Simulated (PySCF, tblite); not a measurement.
C6H8BrFSi.
SMILES: `C=C[Si@@H]1C=C(F)C[C@H]1Br`

Jobs on this species (17 atoms, 102 electrons) with PySCF (density fitting) and tblite. Hardware of each: one thread of an Arm Neoverse V1, shared host. Other jobs ran on the host; a repeat could differ by tens of per cent or more.

```json
{"level and settings": "GFN2-xTB", "work": "L-BFGS relaxation", "basis functions": "–", "SCF cycles": "–", "wall time": "–"}
{"level and settings": "GFN2-xTB", "work": "Hessian by finite differences", "basis functions": "–", "SCF cycles": "–", "wall time": "–"}
{"level and settings": "PBE0/pcSseg-1", "work": "shieldings, ring-centre shieldings, charges and field gradients", "basis functions": "224", "SCF cycles": "?", "wall time": "?"}
```

Question: Fill in the missing figures.

Answer: 
- PBE0/pcSseg-1; shieldings, ring-centre shieldings, charges and field gradients: 56 s, 12 SCF cycles
